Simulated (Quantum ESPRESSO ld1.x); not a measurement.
Th XC, 1 electrons, occupied as 1s1. Method: scalar-relativistic Kohn-Sham, exchange-only LDA, spin-polarised, spherical densities, point nucleus; open shells are filled with parallel spins first; computed with ld1.x of Quantum ESPRESSO 7.5.

Unscreened Slater integrals over Kohn-Sham orbitals (eV). They are taken over the spin-up orbitals. Empty in this configuration: 2s.

\begin{tabular}{lr}
integral & value \\ \hline
F0(1s,1s) & 1870.9 \\
F0(1s,2s) & 626.82 \\
G0(1s,2s) & 69.614 \\
F0(2s,2s) & 438.67 \\
\end{tabular}

The calculation behind this needed 1.2 s of wall time on one thread (processor not recorded).
